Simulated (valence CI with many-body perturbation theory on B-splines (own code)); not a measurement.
## Which ion has this spectrum?

A relativistic CI+MBPT calculation for an atom or ion with 15 electrons gives these levels (eV):

```
  J  Parity       E     g
3/2     odd     0.0  1.30
3/2    even   396.1  0.76
5/2    even   964.0  1.17
3/2     odd  2959.3  1.44
5/2     odd  2975.3  1.16
1/2     odd  3003.4  0.61
5/2    even  3298.8  1.41
3/2    even  3332.8  1.08
5/2    even  3345.2  0.95
1/2    even  3346.3  1.23
1/2    even  3355.9  0.87
3/2    even  3357.6  0.93
7/2    even  3362.9  0.98
5/2    even  3424.5  1.12
```

The energies are calculated, and their last digits are not significant.

Which is it?
A. Cn97+
B. Ds95+
C. Mc100+
D. Nh98+

A. Cn97+, ground level (3s^2 3p1/2^2 3p3/2) J=3/2.

Cost: the calculation behind this took 5.3 min on one thread of Arm Neoverse N1. The host was shared with other jobs.
